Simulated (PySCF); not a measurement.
Structure from NMR data

An unknown has the formula C₅H₈N₂O₂Si. Its calculated NMR data are:

$^{1}$H NMR (600 MHz, computed): δ 6.99 (m, 1H), 6.93 (m, 1H), 6.23 (m, 1H), 4.30 (q, 2H), 4.12 (t, 3H).

$^{13}$C{$^{1}$H} NMR (computed): δ 183.6 (C), 181.3 (C), 134.9 (CH2), 131.0 (CH), 58.8 (CH2).

- shielding tensors at PBE0/pcSseg-1 (GIAO)
- GFN2-xTB geometry
- program: PySCF 2.14
- rapidly exchanging positions averaged, no relativistic terms, gas phase, a single conformation

Shifts are taken against calculated references (same method and geometry level): TMS for $^{1}$H (31.72 ppm) and $^{13}$C (186.93 ppm).

Which candidate is it?
A. COC(=O)c1cncn1[SiH3]
B. C=Cc1nc(OC[SiH3])no1
C. C=CCc1nc(O[SiH3])no1
D. C/C(C#N)=N/[SiH2]CC(=O)O

Results:

B. 

- The formula gives 4 degrees of unsaturation (1 ring in the answer).
- 5 carbon signals for 5 carbons: no two carbons are equivalent.
- Carbon types of the structure: 2 × C, 1 × CH, 2 × CH2, leaving 3 H on heteroatoms.
- δC 183.6: aromatic carbon bearing oxygen; an ipso carbon deshielded by its heteroatom.
- δC 181.3: substituted aromatic carbon next to the ring oxygen.
- δC 134.9: terminal =CH2 carbon; as expected for a trigonal carbon in a double bond.
- δC 131.0: alkene CH; the olefinic region.
- δH 6.99: hydrogen on an alkene CH; a vinylic proton, deshielded by the sp2 carbon and the C=C anisotropy.

The others: C=CCc1nc(O[SiH3])no1 has carbons computed at 184.4, 177.6, 141.0, 126.7, 38.3; C/C(C#N)=N/[SiH2]CC(=O)O would give 3 signals for carbon-bound and other non-exchanging H, not 5; COC(=O)c1cncn1[SiH3] would give 4 signals for carbon-bound and other non-exchanging H, not 5.

Shifts are as computed. Against solution values, carbons near 30 ppm lie about +3 ppm off and those near 130 ppm about +5 ppm. Of 1309 compounds with measured shifts, 239 miss one by over three times the rms of a fit or turn the order of signals round; such compounds aren't used in these exercises. No couplings were computed; multiplicities are counted from neighbouring protons, with m where these are inequivalent, close in shift, in a saturated or five-membered ring or joined by F or P, and br s for small geminal =CH2 splittings.

Cost: 4 timed runs behind this (PBE0/pcSseg-1 NMR shielding; inputs of 18 atoms) took 41 to 82 s of wall time each, on one thread of various Arm Neoverse processors. The hosts were shared with other jobs, which can slow a run.
